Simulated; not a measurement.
A set of 12 reactions (redistribution), with CCSD(T)/CBS values in kJ/mol:

| reaction | ΔE |
| --- | --- |
| `C[SiH2][CH2][AlH2]` + `COBCS` → `C[SiH2][CH2][AlH][SH]` + `CBOC` | -182.2 |
| `C[SiH](N)[AlH2]` + `F[SiH](S)[GeH3]` → `F[SiH]([AlH2])[GeH3]` + `C[SiH](N)S` | -12.3 |
| `O[SiH]1BO1` + `F[C@H]1S[Si@@H]1F` → `F[SiH]1BO1` + `O[Si@H]1S[C@H]1F` | -9.0 |
| `C[O][Al]([NH2])[Cl]` + `[F][Al]([Cl])[Br]` → `C[O][Al]([F])[Cl]` + `[NH2][Al]([Cl])[Br]` | -6.5 |
| `C=C[SiH2]C=N` + `N[SiH2][SeH]` → `N=C[SiH2][SeH]` + `C=C[SiH2]N` | 3.6 |
| `O[SiH](O)O[SiH2]F` + `CO[Si](O)(F)F` → `O[SiH](O)O[Si](O)(F)F` + `CO[SiH2]F` | -7.7 |
| `[SH][Zr]([Cl])([Cl])[Cl]` + `[Cl][Ge]([Cl])([Cl])[I]` → `[Cl][Zr]([Cl])([Cl])[I]` + `[SH][Ge]([Cl])([Cl])[Cl]` | -30.4 |
| `[SiH3][SiH2][GaH2]` + `[CH3][AlH][O][SiH3]` → `[CH3][AlH][O][SiH2][SiH3]` + `[SiH3][GaH2]` | 16.7 |
| `[Cl][Sn]([Cl])([Cl])[Br]` + `[SiH3]BCl` → `[Cl][SnH]([Cl])[Br]` + `[SiH3]B(Cl)Cl` | -12.3 |
| `[NH2][Al]([F])[Cl]` + `[OH][GeH2][CH2][SiH3]` → `[NH2][Al]([Cl])[CH2][SiH3]` + `[OH][GeH2][F]` | 91.9 |
| `[CH3][AlH][SiH2]CF` + `[F][SnH2][Br]` → `FC[SiH2][SnH2][F]` + `[CH3][AlH][Br]` | -64.3 |
| `CB(O)[SeH]` + `C[SiH](N)CN` → `C[SiH](N)[SeH]` + `CB(O)CN` | -11.3 |

Calculated with an electronic-structure code (gas phase, PBE0-D4/def2-TZVP geometries, no zero-point term in ΔE). CBS: MP2 limit from def2 TZ/QZ plus the TZ coupled-cluster correction, frozen cores. This one scheme is used for every species. DFT in def2-TZVPP. B3LYP here is the variant with VWN-RPA as its local correlation; programs differ in this. def2 core potentials past Kr. For Br, Ga, Ge, I, Se, Sn, Zr outer-core shells are correlated without core-valence functions, which leaves a few kJ/mol of doubt a bond. Scalar relativity is left out up to krypton. Each species was taken in one conformer, which may not be the lowest. Close contacts that the SMILES don't draw, and that count in the energies: F···Al 2.06 Å in `[CH3][AlH][SiH2]CF`.

Task: Give the mean, mean absolute and largest difference (level minus CCSD(T)/CBS, kJ/mol) for: r2SCAN-D4, PBE0-D4, B3LYP-D4, B2PLYP, r2SCAN, PBE0, B3LYP, HF/def2-TZVPP, MP2/def2-TZVPP, CCSD(T)/def2-TZVPP, HF/def2-QZVPP, MP2/def2-QZVPP, HF/CBS(def2), MP2/CBS(def2). (Best estimate.)

Result: The calculation gave: 
| level | mean | mean absolute | largest |
| --- | --- | --- | --- |
| r2SCAN-D4 | -1.5 | 2.3 | -10.6 |
| PBE0-D4 | -1.6 | 2.4 | -11.4 |
| B3LYP-D4 | -0.8 | 2.2 | -9.2 |
| B2PLYP | -0.9 | 1.8 | -7.4 |
| r2SCAN | -1.4 | 2.2 | -10.5 |
| PBE0 | -1.4 | 2.5 | -11.8 |
| B3LYP | -0.6 | 2.6 | -10.6 |
| HF/def2-TZVPP | -1.6 | 4.9 | -13.7 |
| MP2/def2-TZVPP | -1.5 | 2.9 | -8.0 |
| CCSD(T)/def2-TZVPP | -0.7 | 1.9 | -5.3 |
| HF/def2-QZVPP | -1.2 | 5.1 | -11.8 |
| MP2/def2-QZVPP | -0.9 | 2.0 | -6.7 |
| HF/CBS(def2) | -1.2 | 5.1 | -11.5 |
| MP2/CBS(def2) | -0.8 | 1.8 | -6.8 |

The largest T1 diagnostic in the set is 0.016, for `[SH][Zr]([Cl])([Cl])[Cl]` (customary mark 0.02).

CCSD(T)/CBS is a level of theory with its own doubt, and the functionals carry their triple-zeta basis error, so these figures describe this set and don't rank the functionals.

Wall-clock times of runs on species here (4 to 15 atoms): PBE0-D4/def2-TZVPP single point (48 runs), 1.4 to 6.5 s each on 2 to 4 threads, plus one NVIDIA H100 GPU for one of the runs; r2SCAN-D4/def2-TZVPP single point (48 runs), 1.8 to 12 s each on 2 to 4 threads, plus one NVIDIA H100 GPU for one of the runs; CCSD(T)/def2-QZVPP single point (5 runs), 3.1 to 20 s each on one NVIDIA H100 GPU, with 2 threads; MP2/def2-QZVPP single point (43 runs), 5 to 51 s each on 2 to 4 threads, plus one NVIDIA H100 GPU for 2 of the runs; PBE0-D4/def2-TZVP vibrational analysis (32 runs), 36 s to 5.3 min each on 2 to 4 threads, plus one NVIDIA H100 GPU for one of the runs; CCSD(T)/def2-TZVPP single point (48 runs), 2.2 s to 18 min each on 2 to 4 threads, plus one NVIDIA H100 GPU for 7 of the runs. They ran on various AMD EPYC, Arm Neoverse and Intel Xeon processors (where recorded). Some hosts and some GPUs were shared, so the times are rough. The program was a development build.
